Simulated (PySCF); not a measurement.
**Spinor energies of Am⁸⁵⁺ (americium, charge +85)**

Start: [Ne]. Calculated with PySCF 2.14 in an even-tempered Gaussian basis (16 s from 84 bohr⁻², ratio 2.4; 14 p from 110 bohr⁻², ratio 2.4; 5 d from 370 bohr⁻², ratio 2.6; 4 f from 560 bohr⁻², ratio 2.6): generalised Hartree-Fock with the X2C-1e Hamiltonian and a Gaussian nucleus; one run each with spin-orbit coupling (SO) switched off, then screened by Boettger's factors.

| spinor shell | electrons | ε, spin-free (eV) | ε, screened SO (eV) | weight of nominal j (screened SO) | rms radius, screened SO (bohr) |
| --- | --- | --- | --- | --- | --- |
| 1s1/2 | 2 | -134902.1 | -134830.3 | 1.000 | 0.0145 |
| 2s1/2 | 2 | -32518.2 | -32500.0 | 1.000 | 0.0580 |
| 2p1/2 | 2 | -28329.6 | -31778.2 | 1.000 | 0.0484 |

(1) Where does 2p3/2 lie, and what is the 2p spin-orbit splitting (screened SO)?

| quantity | spin-free | screened SO |
| --- | --- | --- |
| E (hartree) | -19498.73985 | -19580.97918 |
| M_J | 0 | 0 |
| ⟨J²⟩ | 0.000 | 0.000 |
| ⟨L²⟩ | 0.000 | 0.113 |
| ⟨S²⟩ | 0.000 | 0.113 |

Breit and QED terms are absent; they matter most for the inner s and p1/2 levels.

Densities and radii are taken from the X2C orbitals without a picture-change correction, which distorts them close to the nucleus.

Without spin-orbit coupling the j labels of p, d and f shells carry no meaning; the spin-free column gives the mean over the occupied spinors of each nl shell.

Answers

(1) At -27146.5 eV, 4631.7 eV above 2p1/2.
